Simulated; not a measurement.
All-electron atom: Re in [Xe] 4f14 6s(up 0.5, down 0.5) 5d(up 5, down 1) (fractional occupations, a model configuration).

All-electron calculation, scalar-relativistic Kohn-Sham, PBE, spin-polarised, spherical densities, point nucleus. Program: a radial shooting solver on a logarithmic mesh with Libxc functionals.

Energy parts (eV):
total: -454219.98
kinetic: 502055.71
electron-nucleus: -1124665.79
Hartree: 177385.74
exchange-correlation: -8995.64

Orbitals (lengths in bohr, moments of r in powers of bohr; r(max) is where P^2 peaks; r(90%) holds 90 % of the orbital's charge):
| orbital | occ. | eigenvalue (eV) | <r^4> | r(90%) | r(max) |
|---|---|---|---|---|---|
| 1s down | 1 | -71665.21 | 5.452e-07 | 0.0329 | 0.01124 |
| 1s up | 1 | -71665.20 | 5.452e-07 | 0.0329 | 0.01124 |
| 2s up | 1 | -12423.16 | 0.00008161 | 0.118 | 0.06451 |
| 2s down | 1 | -12422.98 | 0.00008161 | 0.118 | 0.06451 |
| 2p up | 3 | -10839.85 | 0.00006453 | 0.111 | 0.05303 |
| 2p down | 3 | -10839.71 | 0.00006453 | 0.111 | 0.05303 |
| 3s up | 1 | -2874.247 | 0.002990 | 0.289 | 0.1819 |
| 3s down | 1 | -2874.197 | 0.002989 | 0.289 | 0.1819 |
| 3p up | 3 | -2407.474 | 0.003231 | 0.296 | 0.1803 |
| 3p down | 3 | -2407.416 | 0.003231 | 0.296 | 0.1803 |
| 3d up | 5 | -1878.773 | 0.002494 | 0.278 | 0.1469 |
| 3d down | 5 | -1878.659 | 0.002494 | 0.278 | 0.1469 |
| 4s up | 1 | -597.8921 | 0.06953 | 0.632 | 0.4125 |
| 4s down | 1 | -597.7373 | 0.06953 | 0.632 | 0.4126 |
| 4p up | 3 | -444.8109 | 0.09282 | 0.681 | 0.4330 |
| 4p down | 3 | -444.6688 | 0.09276 | 0.680 | 0.4330 |
| 4d up | 5 | -252.8695 | 0.1350 | 0.749 | 0.4432 |
| 4d down | 5 | -252.7022 | 0.1346 | 0.748 | 0.4433 |
| 5s up | 1 | -83.5019 | 2.181 | 1.49 | 0.9394 |
| 5s down | 1 | -82.0007 | 2.127 | 1.48 | 0.9359 |
| 5p up | 3 | -45.6469 | 4.383 | 1.78 | 1.065 |
| 5p down | 3 | -43.6546 | 4.275 | 1.77 | 1.058 |
| 4f up | 7 | -39.9319 | 0.4160 | 0.960 | 0.4169 |
| 4f down | 7 | -39.5984 | 0.3978 | 0.952 | 0.4168 |
| 6s up | 0.5 | -5.8334 | 198.1 | 4.62 | 2.574 |
| 5d up | 5 | -4.8423 | 50.70 | 3.20 | 1.446 |
| 6s down | 0.5 | -4.3765 | 285.2 | 5.06 | 2.686 |
| 5d down | 1 | -2.5682 | 89.56 | 3.58 | 1.437 |

The highest occupied level is 5d down at -2.568 eV. Spin moment in Bohr magnetons: 4. The density falls to 0.001 e/bohr^3 at r = 4.61 bohr.

Time and hardware: the calculation behind this needed 0.29 s of wall time on one thread (processor not recorded).
